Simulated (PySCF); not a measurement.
## Rn (radon, neutral) across methods

[Rn], closed-shell 1S. Calculation: PySCF 2.14, in aug-cc-pwCVTZ-PP with ECP60MDF (8s7p6d4f1g, 96 functions); a scalar-relativistic core potential.

```
   method  E (hartree)  mean ε 5d (eV)  mean ε 6s (eV)  mean ε 6p (eV)  Σ⟨r²⟩ (bohr²)   ⟨S²⟩
   r2SCAN    -288.8199         -47.130         -22.372          -8.077          69.47  0.000
      UHF   -287.54278         -56.805         -29.135         -11.632          69.96  0.000
    TPSSh    -288.6154         -47.263         -22.678          -8.302          69.62  0.000
BHandHLYP    -288.6042         -51.768         -25.796          -9.974          69.76  0.000
     BLYP    -288.6596         -45.840         -21.539          -7.572          70.29  0.000
    B97-3    -288.7432         -49.047         -23.935          -8.937          69.44  0.000
      PBE    -288.7126         -45.973         -21.711          -7.742          69.88  0.000
     PBE0    -288.7078         -48.925         -23.849          -8.944          69.54  0.000
```

Estimate the same row for LDA.

E (hartree) = -288.3688; mean ε 5d (eV) = -45.938; mean ε 6s (eV) = -22.017; mean ε 6p (eV) = -7.915; Σ⟨r²⟩ (bohr²) = 69.85; ⟨S²⟩ = 0.000.

Energies and moments cover only the electrons outside the core potential. Spin-orbit coupling, which splits the p, d and f shells strongly at this Z, is absent.
